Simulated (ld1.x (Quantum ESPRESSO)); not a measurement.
# Logarithmic derivatives: lutetium, PAW

ld1.x (Quantum ESPRESSO) 7.5 input, shortened:

```
&input
   title='Lu', zed=71., rel=1, dft='PBESOL', iswitch=3,
   config='[Xe] 4f14 5d1 6s2 6p0'
 /
 &inputp
   pseudotype=3, lpaw=.true., tm=.true., lloc=-1, rcloc=0.60,
   nlcc=.false.,
   which_augfun='BESSEL', rmatch_augfun=0.45
 /
8
5S  1  0   2.00   0.00  2.00  2.24  0.0
6S  2  0   2.00   0.00  2.00  2.24  0.0
5P  2  1   6.00   0.00  1.85  2.20  0.0
6P  3  1   0.00   0.00  1.85  2.20  0.0
5D  3  2   1.00   0.00  2.90  3.05  0.0
5D  3  2   0.00   4.90  2.90  3.05  0.0
4F  4  3  14.00   0.00  0.60  0.70  0.0
4F  4  3   0.00  -0.20  0.60  0.70  0.0
 &test
   configts(1)='4f14 5s2 5p6 5d1 6s2 6p0'
 /
```

The phase is arctan(r·u′/u) with u = r·R(r), unwrapped; energies in Ry, scanned from -6 to 5 Ry. A pole is an energy at which the radial function vanishes at the test radius. The pseudo phase is shifted by a multiple of π to meet the all-electron one at the reference energy, and phase errors are pseudo minus all-electron; the curves can meet again beyond the range given. Levels narrower than the energy grid can be missing from the lists of poles. n/a: not evaluated, since a narrow level or a reset projector energy made the automatic matching unsafe.

```csv
channel,radius (bohr),reference energy (Ry),"poles, all-electron","poles, pseudo",unbroken range about the reference energy with phases within 0.05 rad,phase error 1 Ry above the reference energy (rad)
p,3.30,-0.10,"-2.30, 2.09","-2.30, 2.17",below 3.7,+0.007
d,3.30,-0.13,"0.28, 4.12","0.28, 4.12",the whole range,+0.002
f,3.30,-0.71,2.71,2.71,n/a,n/a
```

Note: ghost state, extra bound levels that the all-electron valence spectrum of the same l lacks: d at -91.1 eV (s, p not tested). A true bound ghost makes a file unfit for plane-wave use. Its overlap operator is not positive definite in a basis up to 400 Ry (lowest eigenvalue s -0.47, p -0.82), so the file is unfit for use: the generalised eigenproblem breaks down once the basis is large enough, and its test numbers describe a broken file.

Phases in the f channel:

```tsv
E (Ry)	all-electron	pseudo
-6.00	1.452	1.452
-5.74	1.450	1.450
-5.48	1.448	1.448
-5.22	1.445	1.445
-4.96	1.442	1.442
-4.70	1.439	1.439
-4.44	1.435	1.435
-4.18	1.432	1.432
-3.92	1.428	1.428
-3.66	1.424	1.424
-3.40	1.419	1.419
-3.14	1.414	1.414
-2.88	1.408	1.408
-2.62	1.402	1.402
-2.36	1.395	1.395
-2.10	1.386	1.386
-1.84	1.377	1.377
-1.58	1.366	1.366
-1.32	1.352	1.352
-1.06	1.335	1.335
-0.80	1.298	1.298
-0.54	-1.829	-1.829
-0.28	-1.866	-1.866
-0.02	-1.909	-1.909
0.24	-1.969	-1.969
0.50	-2.064	-2.064
0.76	-2.240	-2.240
1.02	-2.631	-2.631
1.28	-3.439	-3.440
1.54	-4.106	-4.107
1.80	-4.397	-4.397
2.06	-4.540	-4.540
2.32	-4.626	-4.626
2.58	-4.686	-4.687
2.84	-4.735	-4.736
3.10	-4.780	-4.780
3.36	-4.826	-4.827
3.62	-4.882	-4.883
3.88	-4.959	-4.963
4.14	-5.093	-5.100
4.40	-5.404	-5.426
4.66	-6.314	-6.372
4.92	-7.201	-7.226
```

Cost: the run behind this took 2.5 s of wall time on one thread (processor not recorded).
